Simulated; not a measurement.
Isolated molecules relaxed with PBE0-D4/def2-TZVP; ΔE leaves out vibrations. CCSD(T)/CBS is the MP2 limit (def2-TZVPP, def2-QZVPP) plus CCSD(T) − MP2 in def2-TZVPP, frozen cores. Functionals use def2-TZVPP. For Se outer-core shells are correlated without core-valence functions, which leaves a few kJ/mol of doubt a bond. Scalar relativity is left out up to krypton. One conformer a species, not always the lowest.

Consider the substitution at a C–Se bond: `CC[Se]BF` + `CNC` → `CCN(C)C` + `FB[SeH]`.

| species | PBE0-D4 energy (Eh) |
| --- | --- |
| `CC[Se]BF` | -2605.72198 |
| `CNC` | -135.05334 |
| `CCN(C)C` | -213.61073 |
| `FB[SeH]` | -2527.15871 |

(1) Work out ΔE.

Largest T1 diagnostic among the species: 0.012.

Results:

(1) ΔE = (-213.61073) + (-2527.15871) − (-2605.72198) − (-135.05334) = 0.00588 Eh = +3.7 kcal/mol. CCSD(T)/CBS gives +3.7 kcal/mol.

Wall times of runs on species here: PBE0-D4/def2-TZVP vibrational analysis (3 runs), 41 s to 3.3 min each. They ran on 2 threads (processor not recorded), plus one NVIDIA H100 GPU for one of the runs. Some shared GPUs; development build.
